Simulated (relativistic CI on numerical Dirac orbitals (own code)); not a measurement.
Slater and spin-orbit integrals, Fl LVIII

Method of calculation: Dirac-Coulomb-Breit CI, KLI orbitals optimised for each configuration, model QED (radiative potential, 1s self-energy scaled to tabulated hydrogen-like ionisation energies up to Z = 110 and extrapolated), unscaled Slater integrals (own radial code, finite nucleus).

Slater integrals F^k, G^k are unscaled and averaged over j, outside the closed core [Ar] 3d10; ζ comes from projecting the Hamiltonian with its Breit term on Σ l·s of the shell.

- 4s²4p⁶4d¹⁰4f¹¹: F^2(4f,4f) = 462100, F^4(4f,4f) = 302870, F^6(4f,4f) = 222040, ζ(4f) = 100030 cm⁻¹; <r>(4f) = 0.2298, <r^2>(4f) = 0.06006 (bohr units).
- 4s²4p⁶4d⁹4f¹²: ζ(4d) = 466580, F^2(4f,4f) = 461550, F^4(4f,4f) = 302490, F^6(4f,4f) = 221760, F^2(4d,4f) = 405510, F^4(4d,4f) = 262800, G^1(4d,4f) = 406730, G^3(4d,4f) = 282490, G^5(4d,4f) = 208130, ζ(4f) = 99526 cm⁻¹; <r>(4d) = 0.2474, <r^2>(4d) = 0.07022, <r>(4f) = 0.2301, <r^2>(4f) = 0.06018 (bohr units).
- 4s²4p⁶4d⁸4f¹³: F^2(4d,4d) = 401750, F^4(4d,4d) = 272700, ζ(4d) = 466320, F^2(4d,4f) = 405310, F^4(4d,4f) = 262690, G^1(4d,4f) = 406900, G^3(4d,4f) = 282500, G^5(4d,4f) = 208110, ζ(4f) = 99023 cm⁻¹; <r>(4d) = 0.2475, <r^2>(4d) = 0.07029, <r>(4f) = 0.2303, <r^2>(4f) = 0.0603 (bohr units).

Q: Give the Racah parameters of the d shell in 4s²4p⁶4d⁸4f¹³.

A: B = F²/49 − 5F⁴/441 = 5107 cm⁻¹ and C = 35F⁴/441 = 21643 cm⁻¹.

Averages of the first 10 configurations, taken without configuration mixing, which lowers the lowest level and can move excited configurations by several eV; other configurations of the list can lie among them:

```csv
Configuration,Parity,States,Average energy above the lowest level (eV)
4s²4p⁶4d¹⁰4f¹¹,odd,364,68.3
4s²4p⁶4d⁹4f¹²,even,910,641.3
4s²4p⁶4d⁸4f¹³,odd,630,1218.7
4s²4p⁶4d¹⁰4f¹⁰5s,even,2002,590.9
4s²4p⁶4d¹⁰4f⁹5s²,odd,2002,1131.6
4s²4p⁵4d¹⁰4f¹²,odd,546,1412.0
4s²4p⁶4d¹⁰4f¹⁰5p,odd,6006,936.7
4s²4p⁶4d⁹4f¹⁰5s²,even,10010,1695.1
4s²4p⁴4d¹⁰4f¹³,odd,210,2757.3
4s4p⁶4d¹⁰4f¹²,even,182,2256.2
```

Run time: the run behind this took 1.4 s on one thread (processor not recorded).
